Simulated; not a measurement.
Consider the formal exchange of groups at a Zn–C bond: `C[CH](F)[ZnH]` + `FC[SiH3]` → `FC[SiH2][ZnH]` + `CCF`.

Calculated with an electronic-structure code (gas phase, PBE0-D4/def2-TZVP geometries, no zero-point term in ΔE). CCSD(T)/CBS adds triple-zeta CCSD(T) − MP2 to the extrapolated MP2 energy (def2 sets, frozen cores). DFT in def2-TZVPP. B3LYP here is the variant with VWN-RPA as its local correlation; programs differ in this. Scalar relativity is left out up to krypton. One conformer a species, not always the lowest.

```
             level  ΔE (kJ/mol)  difference from CCSD(T)/CBS
            PBE-D4        -69.8                         -3.3
         r2SCAN-D4        -67.3                         -0.8
           PBE0-D4        -75.0                         -8.5
          B3LYP-D4        -66.9                         -0.4
           ωB97X-V        -66.9                         -0.4
           ωB97M-V        -66.8                         -0.3
            B2PLYP        -65.5                          1.0
               PBE        -69.9                         -3.4
            r2SCAN        -67.3                         -0.8
              PBE0        -75.0                         -8.5
             B3LYP        -67.2                         -0.7
     HF/def2-TZVPP        -77.0                        -10.5
    MP2/def2-TZVPP        -62.3                          4.2
SCS-MP2/def2-TZVPP        -62.2                          4.3
   CCSD/def2-TZVPP        -67.8                         -1.3
CCSD(T)/def2-TZVPP        -66.2                          0.3
     HF/def2-QZVPP        -76.1                         -9.6
    MP2/def2-QZVPP        -62.2                          4.3
SCS-MP2/def2-QZVPP        -62.3                          4.2
      HF/CBS(def2)        -76.0                         -9.5
     MP2/CBS(def2)        -62.7                          3.8
    CCSD/CBS(def2)        -68.2                         -1.7
       CCSD(T)/CBS        -66.5                            0
```

Largest T1 diagnostic among the species: 0.014.

From PBE to PBE0 (25 % exact exchange), in def2-TZVPP and without D4, ΔE moves by −5.1 kJ/mol. In def2-TZVPP, CCSD(T) changes the Hartree–Fock value by +10.9 kJ/mol (the triples alone add +1.7 kJ/mol) and MP2 changes it by +14.7 kJ/mol.

CCSD(T)/CBS has its own doubt, a few kJ/mol, so smaller differences from it don't rank the levels.

Wall-clock times of runs on species here (8 to 9 atoms): PBE-D4/def2-TZVPP single point (4 runs), 1.6 to 2.2 s each; B3LYP-D4/def2-TZVPP single point (4 runs), 2 to 4 s each; wB97X-V/def2-TZVPP single point (4 runs), 4.9 to 7 s each; wB97M-V/def2-TZVPP single point (4 runs), 6.5 to 9.5 s each; PBE0-D4/def2-TZVP relaxation (4 runs), 9.5 to 22 s each; PBE0-D4/def2-TZVP vibrational analysis (3 runs), 30 to 88 s each. They ran on 2 to 4 threads of AMD EPYC 7R43 or Arm Neoverse V2 (where recorded). Some hosts were shared, and the program was a development build.
